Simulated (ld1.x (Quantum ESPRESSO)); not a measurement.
# u(r) = r·R(r): atom against pseudo-atom (No)

Columns: radius, all-electron u(r) and pseudo u(r) of the 7p shell (level -1.16 eV) of nobelium in the configuration [Rn] 5f13 6d1 7s2 7p0; LDA (PZ), scalar-relativistic, PAW scheme, ld1.x (Quantum ESPRESSO) 7.5.

| r (bohr) | all-electron | pseudo |
| --- | --- | --- |
| 0.213 | 0.0715 | -0.0031 |
| 0.425 | -0.0847 | -0.0121 |
| 0.638 | -0.0567 | -0.0269 |
| 0.850 | 0.0864 | -0.0468 |
| 1.062 | 0.1702 | -0.0712 |
| 1.275 | 0.1777 | -0.0993 |
| 1.488 | 0.1349 | -0.1303 |
| 1.700 | 0.0671 | -0.1631 |
| 1.912 | -0.0095 | -0.1968 |
| 2.125 | -0.0859 | -0.2308 |
| 2.338 | -0.1570 | -0.2642 |
| 2.550 | -0.2202 | -0.2961 |
| 2.762 | -0.2750 | -0.3261 |
| 2.975 | -0.3216 | -0.3539 |
| 3.188 | -0.3602 | -0.3789 |
| 3.400 | -0.3912 | -0.4009 |
| 3.613 | -0.4155 | -0.4197 |
| 3.825 | -0.4337 | -0.4349 |
| 4.038 | -0.4464 | -0.4466 |
| 4.250 | -0.4544 | -0.4544 |
| 4.462 | -0.4582 | -0.4582 |
| 4.675 | -0.4584 | -0.4584 |
| 4.888 | -0.4555 | -0.4555 |
| 5.100 | -0.4499 | -0.4499 |
| 5.313 | -0.4422 | -0.4422 |
| 5.525 | -0.4326 | -0.4326 |

Problem. How many radial nodes do the two functions have?

Solution. The all-electron 7p function has n − l − 1 = 5 (the table is too coarse to show those close to the nucleus); the pseudo-wave has 0, since the states of the same l below it are removed with the core.

Problem. At about which radius was the pseudo-wave matched?

Solution. 4.25 bohr, where the columns begin to agree (steps of 0.21 bohr).

Problem. Is the pseudo-wave norm-conserving?

Solution. No, it belongs to a PAW set: the norm inside the radius is not constrained, and the difference is carried by the augmentation charge.

The run behind this took 2.8 s of wall time on one thread (processor not recorded).
